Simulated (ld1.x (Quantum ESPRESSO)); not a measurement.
# Building the ultrasoft potential for rubidium (Rb) (PBE, scalar-relativistic).

Rb (Z = 37), ultrasoft, made with ld1.x (Quantum ESPRESSO) 7.5 (PBE, scalar-relativistic). Core [Kr], reference 4d0 5s0 5p1. Waves: 5s (bound, empty): rcut 3.05, rcutus 4.05 bohr; 5s channel at 0.35 Ry: rcut 3.05, rcutus 4.05 bohr; 5p (bound): rcut 3.30, rcutus 4.50 bohr; 5p channel at 1 Ry: rcut 3.30, rcutus 4.50 bohr; 4d (bound, empty): rcut 3.50, rcutus 4.25 bohr; 4d channel at 3.75 Ry: rcut 3.50, rcutus 4.25 bohr. Local part: all-electron potential smoothed inside 3.45 bohr (lloc = -2). Core correction: a·sin(br)/r model core, default radius (core density twice the valence density). Augmentation charge: built from norm-conserving waves at rcut, not smoothed further.

**Question.** Is a potential produced?

**Answer.** No. ld1.x (Quantum ESPRESSO) 7.5 stopped with "run_pseudo: Errors in PS-KS equation": the pseudo-atom solver did not find the valence states with the expected number of nodes, which is the usual sign of a ghost state. Before that it printed "Warning: n=2, l=1 expected 0 nodes, found 1".

The run behind this lasted 0.54 s of wall time on one thread (processor not recorded).
